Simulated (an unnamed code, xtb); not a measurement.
One start relaxed at several levels (xtb for GFN2-xTB, else the unnamed code in def2-TZVP; the unnamed code runs restricted): Si(OH)4 (intended: SMILES O[Si](O)(O)O), bond O1-H6 stretched by 0.9 A.

```xyz
9

O     -1.3598     0.1317    -0.7946
Si     0.0671    -0.0649    -0.0440
O     -0.2404    -0.0657     1.5518
O      0.7132    -1.4386    -0.6252
O      1.1612     1.1071    -0.3030
H     -2.5797     1.3272    -0.0760
H      0.4846     0.0728     2.1538
H      0.1520    -2.2028    -0.7170
H      1.6019     1.1325    -1.1460
```
Charge 0, spin multiplicity 1.

Bonds are judged by distance (1.2 times the sum of covalent radii, 1.32 for bridging hydrogen, 1.5 where pieces are held stiffly; atoms across a flat four-ring of two O, N, S or halogen bridges, and doubly bridged s-block atoms, are not joined).

```json
[
 {"level": "GFN2-xTB", "first stationary point": "minimum", "lowering from it (kcal/mol)": "0.0", "final structure": "same bonds", "point group": "S4", "O–Si bonds (Å)": "1.625", "O–H bonds (Å)": "0.952", "lowest mode (cm⁻¹)": "203", "rough cost (core-s, shared machine)": "-"},
 {"level": "PBE", "first stationary point": "minimum", "lowering from it (kcal/mol)": "0.0", "final structure": "same bonds", "point group": "S4", "O–Si bonds (Å)": "1.649", "O–H bonds (Å)": "0.970", "lowest mode (cm⁻¹)": "187", "rough cost (core-s, shared machine)": "200"},
 {"level": "PBE0", "first stationary point": "minimum", "lowering from it (kcal/mol)": "0.0", "final structure": "same bonds", "point group": "S4", "O–Si bonds (Å)": "1.631", "O–H bonds (Å)": "0.958", "lowest mode (cm⁻¹)": "193", "rough cost (core-s, shared machine)": "400"}
]
```
